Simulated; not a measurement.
Program: an electronic-structure code.

The input (input.yaml):

```yaml
crystal:
  periodic: [false, false, false]
  atoms:
    - { symbol: "N", position_ang: [0.944105, -1.964228, -1.529859] }
    - { symbol: Si, position_ang: [1.366952, -0.71839, -0.371817] }
    - { symbol: C, position_ang: [-0.244608, 0.015196, 0.346136] }
    - { symbol: "N", position_ang: [-1.252975, 0.241623, -0.670603] }
    - { symbol: O, position_ang: [0.17663, 1.232783, 0.962583] }
    - { symbol: Al, position_ang: [-0.936723, 2.342957, 1.708681] }
    - { symbol: H, position_ang: [0.594599, -2.854179, -1.192582] }
    - { symbol: H, position_ang: [1.580987, -2.12969, -2.303125] }
    - { symbol: H, position_ang: [2.218027, -1.165422, 0.781024] }
    - { symbol: H, position_ang: [2.09385, 0.316515, -1.152893] }
    - { symbol: H, position_ang: [-0.645605, -0.644591, 1.139034] }
    - { symbol: H, position_ang: [-1.013368, -0.214748, -1.552791] }
    - { symbol: H, position_ang: [-2.16401, -0.103563, -0.378574] }
    - { symbol: H, position_ang: [-0.371365, 3.788999, 2.037132] }
    - { symbol: H, position_ang: [-2.368496, 1.806038, 2.206954] }
basis:
  gaussian: { orbitals: "6-31G*" }
hamiltonian:
  xc: pbe0
neb:
  order_check: false
  images: 5
  f_tol: 0.05
  max_iterations: 8
  max_displacement: 0.02
  optimiser: cg
  final_atoms:
    - { symbol: "N", position_ang: [0.68211239, -1.49220727, -1.6324777] }
    - { symbol: Si, position_ang: [1.36807566, -0.76004388, -0.1966712] }
    - { symbol: C, position_ang: [-0.0975467, -0.23837945, 0.92375607] }
    - { symbol: "N", position_ang: [-1.25294767, 0.2073506, 0.0569704] }
    - { symbol: O, position_ang: [0.24192878, 0.87512081, 1.68696071] }
    - { symbol: Al, position_ang: [-0.85104458, 2.05965616, 0.88282601] }
    - { symbol: H, position_ang: [0.36186074, -2.45227044, -1.58193521] }
    - { symbol: H, position_ang: [1.1879359, -1.35587986, -2.49939935] }
    - { symbol: H, position_ang: [2.29619641, -1.62320418, 0.59221579] }
    - { symbol: H, position_ang: [2.07325295, 0.45726081, -0.6685482] }
    - { symbol: H, position_ang: [-0.44678678, -1.06851905, 1.56030088] }
    - { symbol: H, position_ang: [-1.10227933, -0.02231393, -0.92829019] }
    - { symbol: H, position_ang: [-2.1384431, -0.20308147, 0.34544289] }
    - { symbol: H, position_ang: [-2.13116191, 2.54384112, 1.71379559] }
    - { symbol: H, position_ang: [-0.21315276, 3.02197004, -0.22564649] }
  initial_path: idpp
```

Command:

```bash
$ dft run input.yaml --threads 2 --pin off --max-ram 3072MiB --backend cpu --events-out ev --progress --plain --runs-dir out
```

**Question.** Does this input run?

**Answer.** The program refused the input.

```
Error: YAML parse error: error: line 29 column 14: unknown variant `cg`, expected one of quadratic_models, fire, lbfgs
  --> <input>:29:14
   |
27 |   max_iterations: 8
28 |   max_displacement: 0.02
29 |   optimiser: cg
   |              ^ unknown variant `cg`, expected one of quadratic_models, fire, lbfgs
30 |   final_atoms:
31 |     - { symbol: "N", position_ang: [0.68211239, -1.49220727, -1.6324777] }
```

Time and hardware: the PBE0/6-31G* path search behind this (15 atoms in its input) lasted 0.04 s of wall time on 2 threads of Intel Xeon Platinum 8259CL (Skylake/Cascade Lake). The host was shared with other jobs. The program was a development build.
